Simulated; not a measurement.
Reaction (redistribution): `[SiH3]B1CN1` + `ClC[SiH2][TeH]` → `Cl[SiH2]B1CN1` + `C[SiH2][TeH]`

Gas-phase electronic energies from the program, PBE0-D4/def2-TZVP geometries. CCSD(T)/CBS is the MP2 limit (def2-TZVPP, def2-QZVPP) plus CCSD(T) − MP2 in def2-TZVPP, frozen cores. Functionals use def2-TZVPP. B3LYP here is the variant with VWN-RPA as its local correlation; programs differ in this. Elements past krypton have def2 core potentials. For Te outer-core shells are correlated without core-valence functions, which leaves a few kJ/mol of doubt a bond. One conformer a species, not always the lowest.

`[SiH3]B1CN1`:

```xyz
10

Si   -1.209   -0.917   -1.013
B     0.159    0.036    0.068
C     0.652    1.168    1.047
N     1.443    0.093    0.464
H    -2.289   -1.421   -0.121
H    -1.823    0.023   -1.990
H    -0.644   -2.071   -1.764
H     0.851    2.177    0.686
H     0.458    1.112    2.117
H     2.401   -0.200    0.508
```

`ClC[SiH2][TeH]`:

```xyz
9

Cl   -2.031    1.077   -1.309
C    -1.174   -0.055   -0.224
Si    0.677    0.228   -0.400
Te    1.950   -1.335    1.072
H    -1.520    0.130    0.793
H    -1.453   -1.071   -0.506
H     1.101   -0.096   -1.784
H     0.989    1.639   -0.070
H     1.461   -0.517    2.429
```

`Cl[SiH2]B1CN1`:

Cartesian coordinates in Å:
```
Cl -1.125 1.239 2.587
Si -0.274 1.618 0.744
B 0.023 -0.110 -0.185
C 0.517 -1.599 -0.274
N -0.101 -0.804 -1.328
H 1.014 2.321 0.977
H -1.192 2.533 0.019
H -0.078 -2.410 0.141
H 1.573 -1.837 -0.393
H -0.357 -0.952 -2.287
```

`C[SiH2][TeH]`:

Cartesian coordinates in Å:
```
C 0.580 0.994 0.474
Si 0.213 -0.453 -0.647
Te -1.279 -2.147 0.427
H 1.258 1.695 -0.022
H 1.045 0.654 1.401
H -0.339 1.527 0.728
H 1.447 -1.223 -0.960
H -0.396 0.016 -1.919
H -2.529 -1.061 0.518
```

Is it downhill or uphill in electronic energy at CCSD(T)/CBS, and by how much? (Estimate.)

The program gave: Downhill: ΔE = -1.72 eV.

What do these levels give: ωB97X-V, PBE, r2SCAN, PBE0, B3LYP, MP2/def2-TZVPP, SCS-MP2/def2-TZVPP, CCSD(T)/def2-TZVPP, SCS-MP2/def2-QZVPP, HF/CBS(def2), MP2/CBS(def2), CCSD/CBS(def2)? (Best estimate.)

The program gave: ωB97X-V -1.70, PBE -1.65, r2SCAN -1.74, PBE0 -1.71, B3LYP -1.70, MP2/def2-TZVPP -1.76, SCS-MP2/def2-TZVPP -1.73, CCSD(T)/def2-TZVPP -1.70, SCS-MP2/def2-QZVPP -1.74, HF/CBS(def2) -1.80, MP2/CBS(def2) -1.79, CCSD/CBS(def2) -1.74 eV.

Largest T1 diagnostic among the species: 0.014.

From PBE to PBE0 (25 % exact exchange), in def2-TZVPP and without D4, ΔE moves by −0.06 eV.

Wall-clock times of runs on species here (9 to 10 atoms): PBE0-D4/def2-TZVPP single point (4 runs), 3.1 to 3.3 s each; wB97X-V/def2-TZVPP single point (4 runs), 8 to 10 s each; MP2/def2-QZVPP single point (4 runs), 17 to 25 s each; PBE0-D4/def2-TZVP relaxation (4 runs), 21 to 36 s each; CCSD(T)/def2-TZVPP single point (4 runs), 88 s to 2.3 min each; PBE0-D4/def2-TZVP vibrational analysis (3 runs), 2.1 to 2.4 min each. They ran on 2 to 4 threads of Arm Neoverse V1 (where recorded). Some hosts were shared with other jobs. The program was a development build.
